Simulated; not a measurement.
Reactions of `[F][GeH2][I]`.

Computed with an electronic-structure code on PBE0-D4/def2-TZVP structures; ΔE is electronic, products minus reactants. CCSD(T)/CBS adds triple-zeta CCSD(T) − MP2 to the extrapolated MP2 energy (def2 sets, frozen cores). This one scheme is used for every species, atoms too. DFT in def2-TZVPP. Open shells (•) are unrestricted, without spin–orbit coupling. Spin–orbit coupling would lower the free atoms: a little for Cl. Elements past krypton have def2 core potentials. Bonds to Ga, Ge, I, Se are less sure, by a few kJ/mol each and by 10 to 20 or more in all where they break to atoms, as the def2 sets lack core-valence functions. Scalar relativity is left out up to krypton. One conformer a species, not always the lowest.

```tsv
reaction	r2SCAN-D4 (eV)
`[F][GeH2][I]` + `CC(Cl)CF` → `[CH3][GeH2][I]` + `FCC(F)Cl`	1.06
`[F][GeH2][I]` + `B[CH2][GeH3]` → `[F][GeH2][CH2][GeH3]` + `BI`	0.42
`[F][GeH2][I]` + `[CH3][GaH][F]` → `[CH3][GeH2][F]` + `[F][GaH][I]`	-0.49
`[F][GeH2][I]` + Cl• → `[F][GeH][I]`• + HCl	-1.05
`[F][GeH2][I]` + `N[SiH](F)Cl` → `N[SiH](Cl)[GeH2][F]` + `FI`	4.01
`[F][GeH2][I]` + `OC(F)(F)F` → `[F][GeH2][O]C(F)(F)F` + HI	0.46
`[F][GeH2][I]` + `O[SiH3]` → `[OH][GeH2][F]` + `[SiH3]I`	0.44
`[F][GeH2][I]` + `C[SeH]` → `C[Se][GeH2][F]` + HI	0.19
`[F][GeH2][I]` + CH₃NH₂ → `C[NH][GeH2][F]` + HI	0.65
`[F][GeH2][I]` + `N=C[SiH3]` → `[F][GeH2]/[N]=C/[SiH3]` + HI	0.72
```

Task: Give the CCSD(T)/CBS values in the same order. (Estimate.)

Result: the program gave: 1.11, 0.29, -0.49, -0.83, 4.01, 0.44, 0.42, 0.18, 0.59, 0.70 eV.

Largest T1 diagnostic: 0.013, for `[CH3][GaH][F]`.

Wall-clock times of runs on species here (2 to 11 atoms): PBE0-D4/def2-TZVPP single point (27 runs), 0.2 to 9 s each; PBE0-D4/def2-TZVP vibrational analysis (23 runs), 1.5 s to 3.9 min each. They ran on 2 to 4 threads of various AMD EPYC, Arm Neoverse and Intel Xeon processors (where recorded). Some hosts were shared, so the times are rough. The program was a development build.
